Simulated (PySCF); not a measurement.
A species of formula C5H11NO2Si2 has this rotational fingerprint, computed with PBE0/pcSseg-1 in PySCF (dipole) on a GFN2-xTB geometry, gas phase:

| Quantity | Value |
| --- | --- |
| Rotational constants | A = 2015, B = 588.3, C = 526.5 MHz |
| Dipole components | \|μa\| = 4.11 D, \|μb\| = 0.19 D, \|μc\| = 1.23 D |
| Inertial defect | -149.85 u·Å² |
| κ | -0.92 |

Question: Which structure is it? (One computed conformer of each.)
A. `[CH3:1][O:2][Si@@H:3]1[CH2:4][CH2:5][C@H:6]([C:7]#[N:8])[SiH2:9][O:10]1` with C1–O2–Si3–C4 167°, O2–Si3–C4–C5 -89°, Si3–C4–C5–C6 -62°, C4–C5–C6–C7 -167°, C5–C6–Si9–O10 -42°
B. `[O:1]=[C:2]([OH:3])[C:4]#[C:5][CH2:6][N:7]([SiH3:8])[CH2:9][SiH3:10]` with O1–C2–O3–H 0°, C5–C6–N7–Si8 -89°, C6–N7–C9–Si10 63°
C. `[CH3:1][SiH2:2][N:3]([SiH3:4])[CH2:5][C:6]#[C:7][C:8](=[O:9])[OH:10]` with C1–Si2–N3–Si4 69°, Si2–N3–C5–C6 74°, C7–C8–O10–H 180°

Answer: A. It is CO[Si@@H]1CC[C@H](C#N)[SiH2]O1, a near-prolate asymmetric top, point group C1. The candidates at the same level (rigid rotor, commonest isotopes):

```tsv
SMILES	A (MHz)	B (MHz)	C (MHz)	μa (D)	μb (D)	μc (D)	Δ (u·Å²)	point group	rotor
O=C(O)C#CCN([SiH3])C[SiH3]	1227	458.0	381.5	0.46	0.35	1.28	-190.53	C1	asymmetric top
C[SiH2]N([SiH3])CC#CC(=O)O	1421	505.3	440.5	0.00	1.10	0.71	-208.45	C1	asymmetric top
CO[Si@@H]1CC[C@H](C#N)[SiH2]O1	2015	588.3	526.5	4.11	0.19	1.23	-149.85	C1	near-prolate asymmetric top
```

`C[SiH2]N([SiH3])CC#CC(=O)O` has A 29 % too low; `O=C(O)C#CCN([SiH3])C[SiH3]` has A 39 % too low. No structure here is proved a minimum.

Run times: 3 timed runs behind this (PBE0/pcSseg-1 NMR shielding; inputs of 21 atoms) needed 1.9 to 2.2 min of wall time each, on one thread of Arm Neoverse N1. The hosts were shared, so the times are rough.
